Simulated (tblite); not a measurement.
Computed with GFN2-xTB (tblite): harmonic, unscaled wavenumbers at the GFN2-xTB geometry, gas phase. Errors from tens to a few hundred cm⁻¹ against measured bands are possible. Modes of hydrogen on silicon can be 10 to 20 % off. One conformer each. Thermal functions are those of the rigid rotor and harmonic oscillator, without mixing of conformers.

Question: Order these by their ideal-gas entropy at 298.15 K and 1 bar, highest first (J/(mol K)).
A. `[P-](C#C)CC#C`
B. `C#CC(Cl)(Cl)[C@@H]1OC(=O)C=C1F`
C. `CC(C)C1=C[SiH2]C=C1`
D. `O[SiH](O)C1=CC1`
E. `CCN(CC)N(C)[SiH3]`
F. `C/C([SiH3])=C(/Cl)CC(Cl)Cl`

Answer: F (481.2), B (455.0), E (441.8), C (396.7), D (379.9), A (369.2).

```tsv
SMILES	atoms	mass (u)	symmetry number	modes under 300 cm⁻¹	ZPE (kJ/mol)	S translation (J/(mol K))	S rotation	S vibration	S	Cp
C/C([SiH3])=C(/Cl)CC(Cl)Cl	18	201.95	1	10	316.2	175.1	131.6	174.5	481.2	189.9
C#CC(Cl)(Cl)[C@@H]1OC(=O)C=C1F	15	207.95	1	9	212.7	175.4	130.5	149.0	455.0	181.5
CCN(CC)N(C)[SiH3]	24	132.11	1	10	534.9	169.8	122.0	150.0	441.8	189.5
CC(C)C1=C[SiH2]C=C1	20	124.07	1	7	428.2	169.0	120.9	106.9	396.7	163.1
O[SiH](O)C1=CC1	12	102.01	1	6	215.4	166.5	114.6	98.7	379.9	128.5
C#CC[P-]C#C	10	95.01	1	5	163.2	165.7	115.0	88.5	369.2	119.4
```

Entropies and Cp are for 298.15 K and 1 bar.

Time and hardware: 6 timed runs behind this (GFN2-xTB harmonic vibrations; inputs of 10 to 24 atoms) took 0.16 to 1.9 s of wall time each (median 0.99 s), on one thread of various AMD EPYC and Arm Neoverse processors. The hosts were shared, so the times are rough.
